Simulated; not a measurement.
Calculated with an electronic-structure code (gas phase, PBE0-D4/def2-TZVP geometries, no zero-point term in ΔE). CCSD(T)/CBS is the MP2 limit (def2-TZVPP, def2-QZVPP) plus CCSD(T) − MP2 in def2-TZVPP, frozen cores. This one scheme is used for every species. DFT in def2-TZVPP. For As outer-core shells are correlated without core-valence functions, which leaves a few kJ/mol of doubt a bond. Scalar relativity is left out up to krypton. One conformer a species, not always the lowest.

Consider the substitution at a C–O bond: `C#COC(N)[SiH3]` + `[AsH3]` → `NC([SiH3])[AsH2]` + `C#CO`.

```json
{"level": "PBE-D4", "ΔE (kJ/mol)": "-10.9", "difference from CCSD(T)/CBS": "11.7"}
{"level": "r2SCAN-D4", "ΔE (kJ/mol)": "-7.2", "difference from CCSD(T)/CBS": "15.4"}
{"level": "PBE0-D4", "ΔE (kJ/mol)": "-16.6", "difference from CCSD(T)/CBS": "6.0"}
{"level": "ωB97X-V", "ΔE (kJ/mol)": "-11.3", "difference from CCSD(T)/CBS": "11.3"}
{"level": "ωB97M-V", "ΔE (kJ/mol)": "-14.9", "difference from CCSD(T)/CBS": "7.7"}
{"level": "B2PLYP", "ΔE (kJ/mol)": "-11.4", "difference from CCSD(T)/CBS": "11.2"}
{"level": "PBE", "ΔE (kJ/mol)": "-8.6", "difference from CCSD(T)/CBS": "14.0"}
{"level": "r2SCAN", "ΔE (kJ/mol)": "-7.2", "difference from CCSD(T)/CBS": "15.4"}
{"level": "HF/def2-TZVPP", "ΔE (kJ/mol)": "-8.0", "difference from CCSD(T)/CBS": "14.6"}
{"level": "SCS-MP2/def2-TZVPP", "ΔE (kJ/mol)": "-22.7", "difference from CCSD(T)/CBS": "-0.1"}
{"level": "CCSD/def2-TZVPP", "ΔE (kJ/mol)": "-20.7", "difference from CCSD(T)/CBS": "1.9"}
{"level": "CCSD(T)/def2-TZVPP", "ΔE (kJ/mol)": "-19.9", "difference from CCSD(T)/CBS": "2.7"}
{"level": "HF/def2-QZVPP", "ΔE (kJ/mol)": "-8.0", "difference from CCSD(T)/CBS": "14.6"}
{"level": "MP2/def2-QZVPP", "ΔE (kJ/mol)": "-28.7", "difference from CCSD(T)/CBS": "-6.1"}
{"level": "HF/CBS(def2)", "ΔE (kJ/mol)": "-8.0", "difference from CCSD(T)/CBS": "14.6"}
{"level": "MP2/CBS(def2)", "ΔE (kJ/mol)": "-29.8", "difference from CCSD(T)/CBS": "-7.2"}
{"level": "CCSD(T)/CBS", "ΔE (kJ/mol)": "-22.6", "difference from CCSD(T)/CBS": "0"}
```

Largest T1 diagnostic among the species: 0.013.

In def2-TZVPP, CCSD(T) changes the Hartree–Fock value by −11.9 kJ/mol (the triples alone add +0.9 kJ/mol) and MP2 changes it by −19.1 kJ/mol. The D4 term adds −4.3 kJ/mol with B3LYP and −1.8 kJ/mol with PBE0; it sums over pairs of atoms, weighted by their polarisabilities, and B3LYP, whose exchange is more repulsive, gets the larger term.

CCSD(T)/CBS has its own doubt, a few kJ/mol and more with outer-core shells, so smaller differences from it don't rank the levels.

B3LYP here is the variant with VWN-RPA as its local correlation; programs differ in this.

Wall-clock times of runs on species here (4 to 13 atoms): B97M-V/def2-TZVPP single point (3 runs), 1 to 12 s each on 2 to 4 threads; PBE0-D4/def2-TZVPP single point (4 runs), 0.35 to 4.1 s each on 2 to 4 threads; wB97X-V/def2-TZVPP single point (4 runs), 0.8 to 10 s each on 2 to 4 threads; PBE0-D4/def2-TZVP vibrational analysis (3 runs), 4.7 s to 4.2 min each on 2 to 4 threads; MP2/def2-QZVPP single point (2 runs), 33 to 38 s each on 4 threads; CCSD(T)/def2-TZVPP single point (4 runs), 0.95 s to 16 min each on 2 to 4 threads. They ran on Arm Neoverse V1 or Arm Neoverse V2 (where recorded). Some hosts were shared, so the times are rough. The program was a development build.
